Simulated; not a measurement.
All-electron atom: Np II in [Hg] 5f4 6p5 6d1 7s1 6f1 (not the ground configuration). Calculated with a radial shooting solver on a logarithmic mesh with Libxc functionals: Dirac Kohn-Sham, LDA (Slater exchange, Perdew-Wang correlation), spin-unpolarised, spherical densities, finite nucleus; open shells are shared between the two j in proportion to 2j + 1; Fermi nuclear charge, rms radius 5.7436 fm.

Spin-orbit splittings of the eigenvalues, e(l+1/2) - e(l-1/2), with zeta = 2 splitting/(2l+1) and mean radii in bohr:

| shell | occ. | splitting (eV) | zeta (eV) | <r> j=l-1/2 | <r> j=l+1/2 |
|---|---|---|---|---|---|
| 2p | 6 | 4034 | 2690 | 0.04496 | 0.05532 |
| 3p | 6 | 932.0 | 621.4 | 0.1360 | 0.1546 |
| 3d | 10 | 188.2 | 75.28 | 0.1332 | 0.1387 |
| 4p | 6 | 244.6 | 163.1 | 0.3127 | 0.3496 |
| 4d | 10 | 44.87 | 17.95 | 0.3458 | 0.3568 |
| 4f | 14 | 11.81 | 3.373 | 0.3449 | 0.3503 |
| 5p | 6 | 59.07 | 39.38 | 0.6784 | 0.7580 |
| 5d | 10 | 8.791 | 3.516 | 0.8461 | 0.8741 |
| 5f | 4 | 1.025 | 0.2929 | 1.325 | 1.359 |
| 6p | 5 | 10.12 | 6.744 | 1.585 | 1.807 |
| 6d | 1 | 0.8196 | 0.3278 | 2.544 | 2.650 |
| 6f | 1 | 0.01545 | 0.004415 | 7.694 | 7.758 |

Run time: the calculation behind this took 0.24 s of wall time on one thread (processor not recorded).
